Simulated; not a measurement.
Which isomer of C2H10Si2 gives these data?

These gas-phase data were calculated for one isomer of C2H10Si2 at PBE-D3(BJ)/def2-SVP (harmonic, unscaled wavenumbers; equilibrium rotational constants with average atomic masses):

| Property | Result |
| --- | --- |
| rotational constants | 7.176, 2.14, 1.836 GHz |
| all wavenumbers above 1500 cm⁻¹ | 3081, 3076, 3046, 2983, 2978, 2164, 2161, 2156, 2148, 2142 |

Candidates:

(1) `C[SiH2][SiH2]C`, a singlet
(2) `C[SiH2]C[SiH3]`, a singlet
(3) `C[SiH](C)[SiH3]`, a singlet

Problem. Which candidate do the data belong to?

Solution. Candidate (2). 5 modes lie between 2000 and 2380 cm⁻¹, one for each Si–H bond, while (1) has 4, (3) has 4.

The same quantities for all candidates:

```
     rotational constants (GHz)                                 wavenumbers above 1500 cm⁻¹  E above the lowest, PBE-D3(BJ)/def2-SVP (kcal/mol)
(1)         9.809, 1.846, 1.647  3083, 3083, 3082, 3082, 2980, 2980, 2140, 2131, 2130, 2129                                                 0.7
(2)          7.176, 2.14, 1.836  3081, 3076, 3046, 2983, 2978, 2164, 2161, 2156, 2148, 2142                                                 2.1
(3)         4.959, 2.657, 1.969  3080, 3079, 3072, 3072, 2974, 2974, 2153, 2150, 2136, 2127                                                 0.0
```

Harmonic stretches to hydrogen usually lie a few per cent above observed fundamentals. Each candidate is one conformer. Programs: an electronic-structure code.

Cost: 6 timed runs behind this (inputs of 14 atoms) took 9.3 s to 2 min of wall time each (median 67 s), on 2 threads of Arm Neoverse V1. Launch command: `dft run input.yaml --threads 2 --pin off --max-ram 4350MiB --events-out events.jsonl --progress --plain --runs-dir runs`. The hosts were shared, so the times are rough. The program was a development build.
